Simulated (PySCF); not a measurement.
A PySCF script (with the pyscf-properties extension) for the NMR shieldings of SMILES N#CCB1CCC[C@@H](Br)C1, C$_{7}$H$_{11}$BBrN, on a GFN2-xTB geometry:

```python
import basis_set_exchange as bse
import numpy as np
from pyscf import gto, dft
from pyscf.prop import nmr

atoms = """
N     3.485933   -1.888006    1.025303
C     2.882727   -1.453415    0.155932
C     2.109547   -0.874651   -0.908626
B     0.763478   -0.245639   -0.333051
C     0.431122    1.278825   -0.516756
C    -1.057832    1.626169   -0.390090
C    -1.722535    0.880918    0.764563
C    -1.631306   -0.629810    0.616663
Br   -2.570559   -1.195449   -1.032620
C    -0.191296   -1.131009    0.559161
H     1.873642   -1.680309   -1.611072
H     2.740546   -0.151241   -1.430478
H     0.976366    1.792538    0.286395
H     0.819688    1.703892   -1.444855
H    -1.564824    1.363851   -1.320929
H    -1.185063    2.700548   -0.242250
H    -1.234274    1.149605    1.706215
H    -2.771352    1.179795    0.833043
H    -2.192159   -1.126404    1.412582
H     0.212254   -1.092405    1.579915
H    -0.183021   -2.190861    0.290484
"""
names = dict.fromkeys(["N", "C", "B", "Br", "H"], "pcSseg-1")
basis = {el: gto.basis.parse(bse.get_basis(n, elements=[el], fmt="nwchem")) for el, n in names.items()}
mol = gto.M(atom=atoms, basis=basis, charge=0, verbose=0)
mf = dft.RKS(mol, xc="PBE0")
mf.grids.level = 2
mf.grids.alignment = dft.numint.BLKSIZE   # the property module wants whole blocks of grid points
mf.conv_tol = 1e-9
mf.kernel()

calc = nmr.RKS(mf)   # GIAO
C = mf.mo_coeff
Co = C[:, mf.mo_occ > 0]
resp = mf.gen_response(singlet=True, hermi=2)
def vind(x):   # induced exchange potential for any number of trial vectors
    d = np.einsum("pi,xij,qj->xpq", C, 2 * x.reshape(-1, C.shape[1], Co.shape[1]), Co, optimize=True)
    return np.einsum("xpq,pi,qj->xij", resp(d - d.transpose(0, 2, 1)), C, Co, optimize=True).ravel()
mo1, _ = nmr.rhf.solve_mo1(calc, with_cphf=vind)
sigma = calc.kernel(mo1)
for i, s in enumerate(sigma):   # ppm
    print("%2d %-2s %9.2f" % (i, mol.atom_pure_symbol(i), np.trace(s) / 3))
```

Problem. What does it print?

Solution. 
```
 0 N     -28.58
 1 C      65.80
 2 C     171.58
 3 B      13.12
 4 C     156.57
 5 C     163.95
 6 C     148.36
 7 C     120.41
 8 Br   2130.47
 9 C     146.97
10 H      29.51
11 H      29.32
12 H      30.58
13 H      29.86
14 H      29.15
15 H      29.84
16 H      29.86
17 H      29.51
18 H      26.75
19 H      29.84
20 H      29.07
```

These numbers come from an equivalent density-fitted implementation of the same equations, which agrees with the script to about 0.01 ppm for H and up to a few tenths of a ppm for heavy atoms, so last digits may differ.

Relativistic effects, spin–orbit coupling among them, are left out; they matter for Br and for the light atoms bonded to it.

Size and cost of the density-fitted run: 249 basis functions, 2.1 min wall time on 1 thread of an Arm Neoverse N1, shared host; peak memory 1.1 GiB.
